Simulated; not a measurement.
The vanadium ion V4+, configuration [Ar] 4d1 (not the ground configuration). All-electron calculation, scalar-relativistic Kohn-Sham, PBEsol, spin-unpolarised, spherical densities, finite nucleus; Fermi nuclear charge, rms radius 3.6002 fm. Program: a radial shooting solver on a logarithmic mesh with Libxc functionals.

Normalised radial functions P(r) = r R(r), r in bohr:

r              3s       3p
0.007247   0.1586   0.0075
0.008237   0.1756   0.0095
0.009437   0.1950   0.0122
0.01073    0.2143   0.0155
0.01229    0.2357   0.0199
0.01408    0.2576   0.0255
0.016      0.2783   0.0321
0.01833    0.2996   0.0408
0.021      0.3192   0.0518
0.02387    0.3351   0.0646
0.02735    0.3478   0.0813
0.03108    0.3543   0.1004
0.03561    0.3535   0.1249
0.0408     0.3425   0.1542
0.04637    0.3206   0.1867
0.05312    0.2830   0.2266
0.06038    0.2324   0.2692
0.06917    0.1612   0.3194
0.07925    0.0717   0.3735
0.09007   -0.0278   0.4262
0.1032    -0.1466   0.4811
0.1182    -0.2727   0.5306
0.1344    -0.3900   0.5673
0.154     -0.5019   0.5894
0.175     -0.5828   0.5876
0.2005    -0.6284   0.5543
0.2297    -0.6182   0.4820
0.261     -0.5476   0.3742
0.2991    -0.4031   0.2165
0.3426    -0.1904   0.0184
0.3894     0.0594  -0.1960
0.4461     0.3544  -0.4379
0.5071     0.6312  -0.6604
0.5809     0.8903  -0.8686
0.6656     1.0792  -1.0243
0.7564     1.1702  -1.1055
0.8667     1.1655  -1.1130
0.985      1.0732  -1.0480
1.128      0.9052  -0.9158
1.293      0.6997  -0.7419
1.469      0.5047  -0.5653
1.684      0.3240  -0.3894
1.929      0.1867  -0.2440
2.192      0.0997  -0.1428
2.511      0.0452  -0.0726
2.854      0.0188  -0.0341
3.27       0.0063  -0.0133
3.747      0.0017  -0.0043
4.258      0.0004  -0.0013
4.879      0.0001  -0.0003
5.589      0.0000  0.0000
6.353      0.0000  0.0000
7.278      0.0000  0.0000
8.272      0.0000  0.0000
9.477      0.0000  0.0000

3s: eigenvalue -133.93 eV, 2 radial nodes at r = 0.0871, 0.378 bohr, <r> = 0.908 bohr, 90 % of the charge inside 1.34 bohr. 3p: eigenvalue -106.84 eV, 1 radial node at r = 0.347 bohr, <r> = 0.946 bohr, 90 % of the charge inside 1.43 bohr.

The calculation behind this took 0.08 s of wall time on one thread (processor not recorded).
